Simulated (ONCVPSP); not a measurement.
chromium (Cr): ONCV pseudisation with LDA (Perdew-Zunger), scalar-relativistic reference atom.

ONCVPSP 4.0.1 was run on this input:

```
# ATOM AND REFERENCE CONFIGURATION
# atsym  z   nc   nv     iexc    psfile
  Cr 24.00    3    4        3      upf
#
#   n    l    f
    1    0    2.00
    2    0    2.00
    2    1    6.00
    3    0    2.00
    3    1    6.00
    3    2    5.00
    4    0    1.00
#
# PSEUDOPOTENTIAL AND OPTIMIZATION
# lmax
    2
#
#   l,   rc,      ep,       ncon, nbas, qcut
    0    1.65    0.00    3    8    6.40
    1    1.55    0.00    5    8   10.90
    2    1.10    0.00    4    8   10.40
#
# LOCAL POTENTIAL
# lloc, lpopt,  rc(5),   dvloc0
    2    5    1.10    0.00
#
# VANDERBILT-KLEINMAN-BYLANDER PROJECTORs
# l, nproj, debl
    0    3    3.70
    1    3    2.40
    2    0    1.80
#
# MODEL CORE CHARGE
# icmod, fcfact, rcfact
    3    5.50    1.05
#
# LOG DERIVATIVE ANALYSIS
# epsh1, epsh2, depsh
   -4.00    5.00    0.02
#
# OUTPUT GRID
# rlmax, drl
    6.00    0.01
#
# TEST CONFIGURATIONS
# ncnf
    4
# nvcnf
#   n    l    f
    4
    3    0    2.00
    3    1    6.00
    3    2    5.00
    4    0    0.00
#
    4
    3    0    2.00
    3    1    6.00
    3    2    4.00
    4    0    0.00
#
    4
    3    0    2.00
    3    1    6.00
    3    2    3.00
    4    0    0.00
#
    4
    3    0    2.00
    3    1    5.00
    3    2    5.00
    4    0    1.00
#
```

Command:

```bash
oncvpsp.x < Cr.dat > Cr.out
```

Resulting log (shortened: citation, most of the input echo, consistency checks and plot data are left out):

```
ONCVPSP  (Optimized Norm-Conservinng Vanderbilt PSeudopotential)
scalar-relativistic version 4.0.1

#   n    l    f        energy (Ha)
    1    0    2.00    -2.1559853E+02
    2    0    2.00    -2.4455975E+01
    2    1    6.00    -2.0591106E+01
    3    0    2.00    -2.7032755E+00
    3    1    6.00    -1.6665266E+00
    3    2    5.00    -1.1505606E-01
    4    0    1.00    -1.5429491E-01

Reference configufation results
  iterations    37
  all-electron total energy (Ha)   -1.04847765D+03

Begin loop to  construct optimized pseudo wave functions
and semi-local pseudopoentials for all angular momenta

   Wellstate for l =  0  n =  6
     eigenvalue =   3.5457
     asymptotic potential =   4.0457
     half-point radius =  3.2873

Calculating optimized projector #   1

 for l=   0

    Fraction of norm inside rc  0.968538
    Optimizing pswf for qcut=   6.41 a_B^-1,  ecut=  20.53 Ha
    Residual kinetic energy error=  1.81D-06 Ha

    Energy error per electron        Cutoff
         Ha          eV             Ha
         0.01000     0.27211        7.59
         0.00100     0.02721        9.98
         0.00010     0.00272       11.80
         0.00001     0.00027       14.55

Calculating optimized projector #   2

 for l=   0

    Fraction of norm inside rc  0.053242
    Optimizing pswf for qcut=   6.41 a_B^-1,  ecut=  20.53 Ha
    Residual kinetic energy error=  5.11D-06 Ha

    Energy error per electron        Cutoff
         Ha          eV             Ha
         0.01000     0.27211        5.18
         0.00100     0.02721        7.56
         0.00010     0.00272       10.40
         0.00001     0.00027       19.14

Calculating optimized projector #   3

 for l=   0

    Fraction of norm inside rc  0.111560
    Optimizing pswf for qcut=   6.41 a_B^-1,  ecut=  20.53 Ha
    Residual kinetic energy error=  2.09D-04 Ha

    Energy error per electron        Cutoff
         Ha          eV             Ha
         0.01000     0.27211        8.09
         0.00100     0.02721       15.55
         0.00010     0.00272       23.59
         0.00001     0.00027       72.95

   Wellstate for l =  1  n =  5
     eigenvalue =   0.7335
     asymptotic potential =   1.2335
     half-point radius =  5.2447

   Wellstate for l =  1  n =  6
     eigenvalue =   3.1335
     asymptotic potential =   3.6335
     half-point radius =  3.6315

Calculating optimized projector #   1

 for l=   1

    Fraction of norm inside rc  0.916800
    Optimizing pswf for qcut=  10.89 a_B^-1,  ecut=  59.28 Ha
    Residual kinetic energy error=  2.36D-08 Ha

    Energy error per electron        Cutoff
         Ha          eV             Ha
         0.01000     0.27211       20.34
         0.00100     0.02721       26.22
         0.00010     0.00272       31.07
         0.00001     0.00027       34.97

Calculating optimized projector #   2

 for l=   1

    Fraction of norm inside rc  0.049483
    Optimizing pswf for qcut=  10.89 a_B^-1,  ecut=  59.28 Ha
    Residual kinetic energy error=  3.32D-09 Ha

    Energy error per electron        Cutoff
         Ha          eV             Ha
         0.01000     0.27211       15.13
         0.00100     0.02721       21.79
         0.00010     0.00272       27.81
         0.00001     0.00027       32.55

Calculating optimized projector #   3

 for l=   1

    Fraction of norm inside rc  0.092201
    Optimizing pswf for qcut=  10.89 a_B^-1,  ecut=  59.28 Ha
    Residual kinetic energy error=  1.15D-08 Ha

    Energy error per electron        Cutoff
         Ha          eV             Ha
         0.01000     0.27211       18.43
         0.00100     0.02721       24.86
         0.00010     0.00272       30.31
         0.00001     0.00027       34.76

Calculating optimized projector #   1

 for l=   2

    Fraction of norm inside rc  0.422540
    Optimizing pswf for qcut=  10.38 a_B^-1,  ecut=  53.91 Ha
    Residual kinetic energy error=  1.38D-03 Ha

    Energy error per electron        Cutoff
         Ha          eV             Ha
         0.01000     0.27211       44.70
         0.00100     0.02721       57.72
         0.00010     0.00272      182.49
         0.00001     0.00027      246.02

Construct Vanderbilt / Kleinmman-Bylander projectors

B matrix Hermiticity error, ll=   0
   1   2    1.8305E-04
   1   3    5.7618E-04
   2   3   -1.2218E-04

  Orthonormal projector coefficients  1.5719E+01  4.7937E+00  1.1467E+00

B matrix Hermiticity error, ll=   1
   1   2   -1.7643E-04
   1   3    3.8731E-04
   2   3    7.8618E-05

  Orthonormal projector coefficients  1.0884E+01  4.1654E+00 -1.2995E+00

Model core correction analysis
  based on d2Exc/dn_idn_j

d2excae - all-electron derivatives

   -3.945135D-02   -3.655371D-02   -2.350637D-02   -2.092287D-03
   -3.655381D-02   -3.476198D-02   -2.328483D-02   -2.652778D-03
   -2.350668D-02   -2.328508D-02   -2.079432D-02   -1.006281D-02
   -2.092245D-03   -2.652606D-03   -1.005748D-02   -3.070912D-02

d2excps - pseudofunction derivatives with no core correction

   -4.923737D-02   -3.980387D-02   -2.607659D-02   -2.812245D-03
   -3.980450D-02   -3.793367D-02   -2.637532D-02   -2.807849D-03
   -2.607709D-02   -2.637564D-02   -2.261082D-02   -1.015281D-02
   -2.812434D-03   -2.807681D-03   -1.014748D-02   -3.075490D-02

rms 2nd derivative error    3.198389E-03

rmatch, rhocmatch    0.4626   29.3336

Teter function model core charge with specified parameters

d2excps - pseudofunction derivatives with core correction

   -4.155726D-02   -3.738471D-02   -2.505539D-02   -2.319119D-03
   -3.738465D-02   -3.689614D-02   -2.587178D-02   -2.657512D-03
   -2.505561D-02   -2.587207D-02   -2.234983D-02   -1.009068D-02
   -2.319080D-03   -2.657336D-03   -1.008535D-02   -3.072313D-02

rms 2nd derivative error    1.393694E-03

Pseudoatom total energy  -87.078843

Diagnostic tests using Vanderbilt-Kleinman-Bylander pseudopotentials
  1 or more projectors used as specified by nproj input data

   l    rcore       rmatch      e in        delta e   norm test  slope test

   0   1.6540567   1.7042775  -2.7032755   0.0000109   1.0001756   1.0001624
   0   1.6540567   1.7042775  -0.1542949   0.0000053   1.0000517   1.0000107
   0   1.6540567   1.7042775   3.5457051   0.0000327   1.0003040   1.0003040

   1   1.5580113   1.6053159  -1.6665266  -0.0000046   1.0001334   1.0001365
   1   1.5580113   1.6053159   0.7334734   0.0000288   1.0002191   1.0002191
   1   1.5580113   1.6053159   3.1334734   0.0000863   1.0002592   1.0002592

   2   1.1012545   1.1346910  -0.1150561   0.0000082   1.0000090   0.9999896

 Testing for bound ghosts
   n   l    E NL Schr. Eq   E Basis Diag.   E Cutoff

   1   0       -2.703265       -2.703080    128.27
   2   0       -0.154290       -0.082308    128.27

   2   1       -1.666531       -1.666431    163.29

 Testing for highly-localized positive-energy ghosts
       l    <radius>/rc     E Basis Diag.   E Cutoff

       0        0.860312       11.710132    128.27  WARNING - GHOST(+)

Test configuration 0

   n   l     f        eae           eps        diff
   1   0  2.0000 -215.59853246
   2   0  2.0000  -24.45597452
   2   1  6.0000  -20.59110552
   3   0  2.0000   -2.70327550   -2.70326458    1.09D-05
   3   1  6.0000   -1.66652664   -1.66653121   -4.57D-06
   3   2  5.0000   -0.11505606   -0.11504786    8.19D-06
   4   0  1.0000   -0.15429491   -0.15428957    5.34D-06

    Total energies and differences
      AE_ref= -1.04847765D+03  AE_tst= -1.04847765D+03  dif=  0.00D+00
      PS_ref= -8.70788427D+01  PS_tst= -8.70788427D+01  dif=  1.56D-13
      PSP excitation error= -1.56D-13

Test configuration 1

   n   l     f        eae           eps        diff
   1   0  2.0000 -215.86007584
   2   0  2.0000  -24.70777639
   2   1  6.0000  -20.84379166
   3   0  2.0000   -2.96327473   -2.96294751    3.27D-04
   3   1  6.0000   -1.92781314   -1.92762558    1.88D-04
   3   2  5.0000   -0.37346507   -0.37347398   -8.92D-06

    Total energies and differences
      AE_ref= -1.04847765D+03  AE_tst= -1.04821523D+03  dif=  2.62D-01
      PS_ref= -8.70788427D+01  PS_tst= -8.68164482D+01  dif=  2.62D-01
      PSP excitation error=  2.43D-05

Test configuration 2

   n   l     f        eae           eps        diff
   1   0  2.0000 -216.38539319
   2   0  2.0000  -25.24832620
   2   1  6.0000  -21.38272463
   3   0  2.0000   -3.48327887   -3.48541172   -2.13D-03
   3   1  6.0000   -2.44157331   -2.44251384   -9.41D-04
   3   2  4.0000   -0.85044181   -0.85078301   -3.41D-04

    Total energies and differences
      AE_ref= -1.04847765D+03  AE_tst= -1.04761464D+03  dif=  8.63D-01
      PS_ref= -8.70788427D+01  PS_tst= -8.62156561D+01  dif=  8.63D-01
      PSP excitation error= -1.71D-04

Test configuration 3

psatom: WARNING lschvkbb convergence error n,l,iter=   3   2   3
ea(ii),et,emin,emax -1.150479E-01 -1.265526E-01 -1.265526E-01 -1.265526E-01
run_config: WARNING for fully non-local PS atom, stg. 1
 WARNING no output for configuration 4

Test configuration 4

   n   l     f        eae           eps        diff
   1   0  2.0000 -216.22164765
   2   0  2.0000  -24.99385718
   2   1  6.0000  -21.13896692
   3   0  2.0000   -3.18965497   -3.19397130   -4.32D-03
   3   1  5.0000   -2.14631840   -2.14610964    2.09D-04
   3   2  5.0000   -0.55196821   -0.55303059   -1.06D-03
   4   0  1.0000   -0.43515231   -0.43515775   -5.43D-06

    Total energies and differences
      AE_ref= -1.04847765D+03  AE_tst= -1.04658619D+03  dif=  1.89D+00
      PS_ref= -8.70788427D+01  PS_tst= -8.51871143D+01  dif=  1.89D+00
      PSP excitation error= -2.62D-04
```

The run took about 3.6 s on one core of a shared server CPU.
